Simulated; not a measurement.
The numbers below are computed, except where a source is named.
Species: Ac I. Configuration: [Rn] 6d1 7s2 (the NIST ground configuration). Level of theory: scalar-relativistic Kohn-Sham, PBE, spin-polarised, spherical densities, finite nucleus; open shells are filled with parallel spins first (spin-orbit coupling, left out, can overturn this in heavy ions); Fermi nuclear charge, rms radius 5.6697 fm (a radial shooting solver on a logarithmic mesh with Libxc functionals).

Local quantities along the radius. ELF = 1/(1 + alpha^2) is the electron localisation function; alpha = (tau - tau_W)/tau_unif compares the Pauli kinetic energy density with that of the uniform gas (summed over spins). tau is taken from the large components.

```
   r/bohr * ELF (the largest magnitude, 1, reaches the edge; | marks zero)
  0.00107 |                                                      *
 0.001256 |                                                      *
 0.001485 |                                                      *
 0.001743 |                                                      *
 0.002045 |                                                      *
   0.0024 |                                                      *
 0.002817 |                                                      *
 0.003305 |                                                      *
 0.003879 |                                                      *
 0.004552 |                                                      *
 0.005342 |                                                      *
 0.006268 |                                                     *
 0.007415 |                                                    *
 0.008702 |                                                   *
  0.01021 |                                               *
  0.01198 |                                        *
  0.01406 |                               *
   0.0165 |                      *
  0.01937 |                  *
  0.02273 |                  *
  0.02667 |                        *
   0.0313 |                                *
  0.03673 |                                      *
  0.04345 |                                        *
  0.05099 |                                     *
  0.05983 |                             *
  0.07021 |                     *
   0.0824 |                   *
  0.09669 |                         *
   0.1135 |                                  *
   0.1332 |                                      *
   0.1563 |                                  *
   0.1834 |                     *
   0.2169 |                *
   0.2546 |                        *
   0.2987 |                                    *
   0.3506 |                                      *
   0.4114 |                                 *
   0.4828 |                     *
   0.5665 |                 *
   0.6648 |                         *
   0.7802 |                                   *
   0.9156 |                                 *
    1.074 |                         *
    1.271 |                   *
    1.492 |                       *
     1.75 |                                *
    2.054 |                                  *
     2.41 |                         *
    2.829 |               *
    3.319 |            *
    3.895 |                  *
    4.571 |                            *
    5.364 |                                 *
    6.346 |                           *
    7.447 |               *
    8.739 |    *
    10.26 |*
    12.03 *
    14.12 *
```

On this mesh the ELF has minima near r = 0.019, 0.082, 0.22, 0.57, 1.3, 3.3 bohr, which separate the shells, and maxima near 0.043 (0.74), 0.13 (0.71), 0.35 (0.72), 0.78 (0.65), 2.1 (0.63), 5.4 (0.61).

The calculation behind this took 0.33 s of wall time on one thread of AMD EPYC 7R43. The host was shared with other jobs.
